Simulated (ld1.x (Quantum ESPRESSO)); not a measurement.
# What one change does to a pseudopotential (astatine, TM)

ld1.x (Quantum ESPRESSO) 7.5 input, shortened:

```
&input
   title='At', zed=85., rel=1, dft='PBE', iswitch=3,
   config='[Xe] 4f14 5d10 6s2 6p5 6d-2'
 /
 &inputp
   pseudotype=2, tm=.true., lloc=0,
   nlcc=.true.
 /
3
6P  2  1   5.00   0.00  2.30  2.30  0.0
6D  3  2  -2.00   0.15  2.30  2.30  0.0
6S  1  0   2.00   0.00  1.60  1.60  0.0
 &test
   configts(1)='6s2 6p5'
 /
```

All-electron outer shells of the reference configuration (PBE, scalar-relativistic, ld1.x):

```json
{"shell": "5p", "level (eV)": "-116.83", "outermost node (bohr)": "0.46", "outermost maximum (bohr)": "0.82"}
{"shell": "5d", "level (eV)": "-39.62", "outermost node (bohr)": "0.49", "outermost maximum (bohr)": "0.97"}
{"shell": "6s", "level (eV)": "-19.37", "outermost node (bohr)": "0.93", "outermost maximum (bohr)": "1.70"}
{"shell": "6p", "level (eV)": "-6.67", "outermost node (bohr)": "1.07", "outermost maximum (bohr)": "2.19"}
```

Change: all radii but the core radius scaled by about 1.15 (s 1.84, p 2.64, d 2.64 bohr).

Cutoffs: the cutoffs (Ry, on a coarse ladder) from which the occupation-weighted sum of valence levels, in a spherical-Bessel basis at the reference potential, stays within 10 and 1 mRy of its value at 400 Ry; they do not see the model core or the augmentation charge, which bear on the density cutoff. Errors are all-electron minus pseudo energies relative to the spin-unpolarised reference configuration.

How do hardness, ghosts and transferability respond?

The potential gets softer (35 Ry and 70 Ry → 30 Ry and 55 Ry); the bound ghost in d disappears; of the 7 tests that both files solve, the error grows in 1 and shrinks in 1 by more than 15 % and 0.3 meV (median size 28.8 → 17.8 meV). A larger radius leaves more room for a smooth pseudo-wave, so fewer plane waves are needed.

```tsv
quantity	base	changed
cutoff, loose	35 Ry	30 Ry
cutoff, tight	70 Ry	55 Ry
loose cutoff by channel (10 mRy a level)	p 12 Ry, s 30 Ry	p 10 Ry, s 30 Ry
bound ghosts	d	none
error for 6s2 6p4, meV [ΔE 10.48 eV]	-7.9	-7.9
error for 6s2 6p3, meV [ΔE 29.19 eV]	-37	-40
error for 6s2 6p2, meV [ΔE 56.81 eV]	-117	-132
error for 6s2 6p4.5, meV [ΔE 4.27 eV]	-2.6	-2.5
error for 6s2 6p1, meV [ΔE 93.93 eV]	-296	-349
error for 6s1 6p6, meV [ΔE 12.87 eV]	-29	-18
error for 6s2 6p5.3, meV [ΔE -1.68 eV]	+0.7	+0.7
```

 A true bound ghost makes a file unfit for plane-wave use even where its test errors are small: the radial tests pick states by their node count and pass the ghost by.

Cost: of two timed runs behind this, the shorter took 1.6 s of wall time and the longer 1.7 s, on one thread (processor not recorded).
